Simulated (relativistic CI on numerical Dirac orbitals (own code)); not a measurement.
Inner-shell lines of Ag²⁶⁺

Computed by Dirac-Coulomb-Breit CI, separate exchange-only KLI orbitals for each configuration, a model potential for QED, valence Slater integrals scaled by 0.85 (own radial code, finite nucleus).

Configuration list (outside the closed core 2s2 2p6 3s2 3p6): 1s²3d³, 1s3d³4p. Levels of other configurations are missing.

The table holds the strongest lines. The upper levels have an inner-shell vacancy. Auger decay, open to those above the ionisation limit, is not computed, and radiative decays to configurations outside the model are missing too. Absolute energies can be off by a few tenths of a per cent, and at this charge the scaling can make term splittings too narrow, so close lines can change order. LS names give the leading component, which can be well under half, for lower levels too. Brackets number the levels in order of energy.

| E (eV) | Upper | Lower | A (s⁻¹) | gA (s⁻¹) |
| --- | --- | --- | --- | --- |
| 25883.9 | 1s3d³4p ⁴G°11/2 [31] | 1s²3d³ ⁴F9/2 [4] | 7.81e+13 | 9.37e+14 |
| 25884.0 | 1s3d³4p ⁶G°7/2 [24] | 1s²3d³ ⁴F5/2 [2] | 8.37e+13 | 6.70e+14 |
| 25884.1 | 1s3d³4p ⁶G°9/2 [28] | 1s²3d³ ⁴F7/2 [3] | 7.72e+13 | 7.72e+14 |
| 25884.7 | 1s3d³4p ⁴H°13/2 [76] | 1s²3d³ ²H11/2 [12] | 4.88e+13 | 6.84e+14 |
| 25884.9 | 1s3d³4p ²G°9/2 [115] | 1s²3d³ ²F7/2 [16] | 7.15e+13 | 7.15e+14 |
| 25885.1 | 1s3d³4p ⁶G°11/2 [53] | 1s²3d³ ²H9/2 [8] | 7.73e+13 | 9.28e+14 |
| 25886.2 | 1s3d³4p ²H°11/2 [85] | 1s²3d³ ²H11/2 [12] | 6.68e+13 | 8.02e+14 |
| 25886.5 | 1s3d³4p ⁴H°11/2 [114] | 1s²3d³ ²G9/2 [14] | 6.68e+13 | 8.02e+14 |
| 25898.9 | 1s3d³4p ⁴G°9/2 [87] | 1s²3d³ ⁴F7/2 [3] | 9.99e+13 | 9.99e+14 |
| 25899.0 | 1s3d³4p ⁴G°5/2 [48] | 1s²3d³ ⁴F3/2 [1] | 1.82e+14 | 1.09e+15 |
| 25899.0 | 1s3d³4p ⁴F°3/2 [49] | 1s²3d³ ⁴F3/2 [1] | 1.90e+14 | 7.60e+14 |
| 25899.2 | 1s3d³4p ⁴G°7/2 [68] | 1s²3d³ ⁴F5/2 [2] | 1.72e+14 | 1.37e+15 |
| 25899.2 | 1s3d³4p ⁴G°11/2 [100] | 1s²3d³ ⁴F9/2 [4] | 1.94e+14 | 2.33e+15 |
| 25899.2 | 1s3d³4p ⁴D°7/2 [143] | 1s²3d³ ⁴P5/2 [9] | 1.40e+14 | 1.12e+15 |
| 25899.4 | 1s3d³4p ²H°11/2 [163] | 1s²3d³ ²H11/2 [12] | 1.62e+14 | 1.94e+15 |
| 25899.7 | 1s3d³4p ²F°7/2 [174] | 1s²3d³ ²D5/2 [13] | 1.20e+14 | 9.57e+14 |
| 25899.9 | 1s3d³4p ⁴F°5/2 [72] | 1s²3d³ ⁴F5/2 [2] | 1.73e+14 | 1.04e+15 |
| 25899.9 | 1s3d³4p ⁴F°9/2 [188] | 1s²3d³ ²G9/2 [14] | 7.73e+13 | 7.73e+14 |
| 25899.9 | 1s3d³4p ²I°11/2 [141] | 1s²3d³ ²H9/2 [8] | 2.09e+14 | 2.50e+15 |
| 25900.0 | 1s3d³4p ²G°7/2 [137] | 1s²3d³ ²G7/2 [7] | 1.09e+14 | 8.68e+14 |
| 25900.1 | 1s3d³4p ⁴F°7/2 [93] | 1s²3d³ ⁴F7/2 [3] | 9.96e+13 | 7.97e+14 |
| 25900.1 | 1s3d³4p ²H°9/2 [142] | 1s²3d³ ²H9/2 [8] | 1.32e+14 | 1.32e+15 |
| 25900.2 | 1s3d³4p ⁴F°7/2 [104] | 1s²3d³ ⁴F9/2 [4] | 9.55e+13 | 7.64e+14 |
| 25900.3 | 1s3d³4p ²H°9/2 [139] | 1s²3d³ ²G7/2 [7] | 1.30e+14 | 1.30e+15 |
| 25900.3 | 1s3d³4p ²G°9/2 [106] | 1s²3d³ ⁴F9/2 [4] | 1.32e+14 | 1.32e+15 |
| 25900.4 | 1s3d³4p ²I°13/2 [169] | 1s²3d³ ²H11/2 [12] | 1.99e+14 | 2.78e+15 |
| 25900.8 | 1s3d³4p ²H°11/2 [195] | 1s²3d³ ²G9/2 [14] | 1.88e+14 | 2.26e+15 |
| 25900.8 | 1s3d³4p ²F°5/2 [144] | 1s²3d³ ²G7/2 [7] | 1.38e+14 | 8.31e+14 |
| 25900.8 | 1s3d³4p ²G°9/2 [205] | 1s²3d³ ²F7/2 [16] | 1.99e+14 | 1.99e+15 |
| 25901.1 | 1s3d³4p ²G°9/2 [170] | 1s²3d³ ²H11/2 [12] | 1.50e+14 | 1.50e+15 |
| 25901.2 | 1s3d³4p ²F°7/2 [208] | 1s²3d³ ²F7/2 [16] | 1.07e+14 | 8.56e+14 |
| 25901.3 | 1s3d³4p ⁴F°9/2 [197] | 1s²3d³ ²G9/2 [14] | 9.10e+13 | 9.10e+14 |
| 25901.4 | 1s3d³4p ²F°7/2 [228] | 1s²3d³ ²D5/2 [19] | 1.89e+14 | 1.51e+15 |
| 25901.4 | 1s3d³4p ²G°7/2 [206] | 1s²3d³ ²F5/2 [15] | 1.06e+14 | 8.51e+14 |
| 25903.6 | 1s3d³4p ²P°3/2 [232] | 1s²3d³ ²D5/2 [19] | 1.64e+14 | 6.56e+14 |

The run behind this took 0.24 s of wall time on one thread (processor not recorded).
